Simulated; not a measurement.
Values are calculated unless marked as measured or tabulated.
All-electron atom: Lr60+ in [Kr] 4d7 (the NIST ground configuration). Code: a radial shooting solver on a logarithmic mesh with Libxc functionals. Model: scalar-relativistic Kohn-Sham, LDA (Slater exchange, VWN5 correlation), spin-polarised, spherical densities, finite nucleus; open shells are filled with parallel spins first (spin-orbit coupling, left out, can overturn this in heavy ions); Fermi nuclear charge, rms radius 5.95 fm (estimated from 0.836 A^(1/3) + 0.57 fm).

Normalised radial functions P(r) = r R(r), r in bohr:

r          4s down
0.0006953   0.3747
0.000784    0.4013
0.0008839   0.4289
0.0009966   0.4575
0.001124    0.4869
0.001267    0.5167
0.001417    0.5448
0.001598    0.5747
0.001802    0.6039
0.002031    0.6318
0.00229     0.6576
0.002582    0.6804
0.002888    0.6980
0.003256    0.7116
0.003672    0.7186
0.00414     0.7171
0.004668    0.7053
0.005263    0.6814
0.005886    0.6462
0.006637    0.5928
0.007483    0.5213
0.008437    0.4302
0.009513    0.3184
0.01064     0.1953
0.012       0.0444
0.01353    -0.1236
0.01525    -0.3038
0.0172     -0.4891
0.01939    -0.6692
0.02169    -0.8213
0.02445    -0.9525
0.02757    -1.0337
0.03108    -1.0471
0.03505    -0.9767
0.03951    -0.8110
0.0442     -0.5676
0.04983    -0.2200
0.05618     0.1941
0.06335     0.6340
0.07142     1.0433
0.07989     1.3386
0.09007     1.4974
0.1016      1.4384
0.1145      1.1326
0.1291      0.5928
0.1456     -0.1198
0.1628     -0.8487
0.1836     -1.5744
0.207      -2.1189
0.2334     -2.3911
0.2631     -2.3630
0.2967     -2.0774
0.3318     -1.6635
0.3741     -1.1732
0.4218     -0.7329
0.4756     -0.4018
0.5363     -0.1910
0.6046     -0.0775
0.6763     -0.0285
0.7625     -0.0081
0.8597     -0.0019

4s down: eigenvalue -5083.6 eV, 3 radial nodes at r = 0.0124, 0.0532, 0.143 bohr, <r> = 0.249 bohr, 90 % of the charge inside 0.354 bohr.

The run behind this took 0.25 s of wall time on one thread (processor not recorded).
